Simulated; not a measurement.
Species: Cf3.25+. Configuration: [Rn] 5f6.75 6d2 (fractional occupations, a model configuration). Calculated with a radial shooting solver on a logarithmic mesh with Libxc functionals: scalar-relativistic Kohn-Sham, SCAN, spin-unpolarised, spherical densities, finite nucleus; meta-GGA in the generalised Kohn-Sham scheme; Fermi nuclear charge, rms radius 5.84 fm (estimated from 0.836 A^(1/3) + 0.57 fm).

X-ray form factor f0, the Fourier transform of the density (f0(0) = 94.75):

sin(theta)/lambda (1/angstrom)  f0 (electrons)
0.05                                    93.790
0.1                                     91.113
0.15                                    87.223
0.2                                     82.706
0.25                                    78.046
0.3                                     73.556
0.4                                     65.606
0.5                                     59.067
0.6                                     53.615
0.8                                     44.900
1                                       38.276
1.25                                    31.973
1.5                                     26.967
2                                       19.543

Run time: the run behind this took 0.21 s of wall time on one thread (processor not recorded).
